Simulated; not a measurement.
Reactions of C₂H₅FO₂Si (`CO[Si]1(F)CO1`).

Isolated molecules relaxed with PBE0-D4/def2-TZVP; ΔE leaves out vibrations. CCSD(T)/CBS is the MP2 limit (def2-TZVPP, def2-QZVPP) plus CCSD(T) − MP2 in def2-TZVPP, frozen cores. This one scheme is used for every species, atoms too. Functionals use def2-TZVPP. No spin–orbit coupling; open shells (•) take unrestricted orbitals. Spin–orbit coupling would lower the free atoms: a little for C, F, O, Si. Bonds to Se are less sure, by a few kJ/mol each and by 10 to 20 or more in all where they break to atoms, as the def2 sets lack core-valence functions. Scalar relativity is left out up to krypton. One conformer a species, not always the lowest.

| reaction | HF/CBS(def2) (kJ/mol) | PBE0-D4 (kJ/mol) |
| --- | --- | --- |
| `CO[Si]1(F)CO1` + HCl → `CO[Si]1(Cl)CO1` + H–F | 61 | 34 |
| `CO[Si]1(F)CO1` → `CC(=O)O[SiH2]F` | -117 | -93 |
| `CO[Si]1(F)CO1` + H–F → `F[Si]1(F)CO1` + CH₃OH | -38 | -29 |
| `CO[Si]1(F)CO1` → 2 C• + F• + 5 H• + 2 O• + Si• | 3200 | 4467 |
| `CO[Si]1(F)CO1` + `P[SiH2][SeH]` → `F[Si]1([SeH])CO1` + `CO[SiH2]P` | 26 | 17 |
| `CO[Si]1(F)CO1` + `NB(F)S` → `CNB(F)S` + `O[Si]1(F)CO1` | -16 | -26 |
| `CO[Si]1(F)CO1` + H₂ → `F[SiH]1CO1` + CH₃OH | 84 | 82 |
| `CO[Si]1(F)CO1` → `F[SiH]1CO1` + `C=O` | 200 | 219 |
| `CO[Si]1(F)CO1` + tert-butanol → `COC(C)(C)C` + `O[Si]1(F)CO1` | 2 | -8 |
| `CO[Si]1(F)CO1` → `C=C(F)[SiH](O)O` | 19 | 25 |

Question: Give the CCSD(T)/CBS values in the same order. (An estimate is asked.)

Answer: the program gave: 40, -88, -27, 4493, 18, -26, 89, 214, -9, 22 kJ/mol.

Largest T1 diagnostic: 0.015, for `C=O`.

Wall times of runs on species here (2 to 18 atoms): PBE0-D4/def2-TZVPP single point (19 runs), 0.05 to 6 s each on 2 to 4 threads, plus one NVIDIA H100 GPU for one of the runs; CCSD(T)/def2-TZVPP single point (19 runs), 0.1 s to 17 min each on 2 to 4 threads, plus one NVIDIA H100 GPU for 2 of the runs. They ran on various AMD EPYC, Arm Neoverse and Intel Xeon processors (where recorded). Some hosts and some GPUs were shared with other jobs. The program was a development build.
